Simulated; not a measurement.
Gas-phase electronic energies from the program, PBE0-D4/def2-TZVP geometries. CBS: MP2 limit from def2 TZ/QZ plus the TZ coupled-cluster correction, frozen cores. This one scheme is used for every species. Functionals use def2-TZVPP. Each species was taken in one conformer, which may not be the lowest.

Reaction (ligand exchange at the Si–C bond): `BC[SiH2]S[SiH3]` + HCl → `[SiH3]S[SiH2]Cl` + `BC`

`BC[SiH2]S[SiH3]`:

Z-matrix (Å, degrees):
```
C
Si 1 1.876
B 1 1.552 2 100.7
H 1 1.094 2 105.9 3 119.1
H 1 1.091 2 109.4 3 -121.7
S 2 2.155 1 108.6 3 19.5
H 2 1.486 1 112.5 3 141.5
H 2 1.483 1 111.1 3 -94.5
H 3 1.197 1 121.0 2 -101.1
H 3 1.197 1 120.4 2 80.7
Si 6 2.141 2 97.8 1 73.0
H 11 1.485 6 109.7 2 -22.2
H 11 1.484 6 110.2 2 97.7
H 11 1.482 6 108.1 2 -142.4
```

HCl:

Z-matrix (Å, degrees):
```
Cl
H 1 1.279
```

`[SiH3]S[SiH2]Cl`:

```xyz
9

Si    1.565    0.231   -0.332
S     0.215    0.816    1.231
Si   -1.549   -0.046    0.437
Cl   -1.362   -2.076    0.173
H     0.860    0.275   -1.638
H     2.676    1.212   -0.307
H     2.091   -1.134   -0.094
H    -1.871    0.520   -0.891
H    -2.624    0.203    1.421
```

`BC`:

```xyz
7

B     0.288    0.802    0.214
C    -0.239   -0.622   -0.087
H    -0.430    1.758    0.121
H     1.442    0.988    0.482
H    -1.311   -0.763    0.064
H    -0.072   -0.731   -1.174
H     0.322   -1.433    0.380
```

```
             level  ΔE (kcal/mol)  difference from CCSD(T)/CBS
         r2SCAN-D4          -19.7                         -0.3
            B2PLYP          -21.6                         -2.2
               PBE          -19.7                         -0.3
     HF/def2-TZVPP          -26.4                         -7.0
SCS-MP2/def2-TZVPP          -20.1                         -0.7
   CCSD/def2-TZVPP          -19.4                          0.0
CCSD(T)/def2-TZVPP          -18.4                          1.0
    MP2/def2-QZVPP          -19.5                         -0.1
      HF/CBS(def2)          -26.5                         -7.1
    CCSD/CBS(def2)          -20.4                         -1.0
       CCSD(T)/CBS          -19.4                            0
```

Largest T1 diagnostic among the species: 0.012.

In def2-TZVPP, CCSD(T) changes the Hartree–Fock value by +8.1 kcal/mol (the triples alone add +1.0 kcal/mol) and MP2 changes it by +7.5 kcal/mol. The D4 term adds +2.7 kcal/mol with B3LYP and +1.5 kcal/mol with PBE0; it sums over pairs of atoms, weighted by their polarisabilities, and B3LYP, whose exchange is more repulsive, gets the larger term.

B3LYP here is the variant with VWN-RPA as its local correlation; programs differ in this.

CCSD(T)/CBS has its own doubt, a few kJ/mol and more with outer-core shells, so smaller differences from it don't rank the levels.

Wall times of runs on species here (2 to 14 atoms): PBE0-D4/def2-TZVPP single point (4 runs), 0.2 to 6 s each on 2 to 4 threads; r2SCAN-D4/def2-TZVPP single point (4 runs), 0.6 to 8.5 s each on 2 to 4 threads; CCSD(T)/def2-QZVPP single point (2 runs), 0.95 to 6.5 s each on 2 threads, plus one NVIDIA H100 GPU for one of the runs; PBE0-D4/def2-TZVP relaxation (4 runs), 0.65 s to 1.8 min each on 2 to 4 threads; MP2/def2-QZVPP single point (2 runs), 29 to 49 s each on 2 to 4 threads; CCSD(T)/def2-TZVPP single point (4 runs), 0.25 s to 17 min each on 2 to 4 threads. The processor was Arm Neoverse V1 (where recorded). Some hosts and some GPUs were shared with other jobs. The program was a development build.
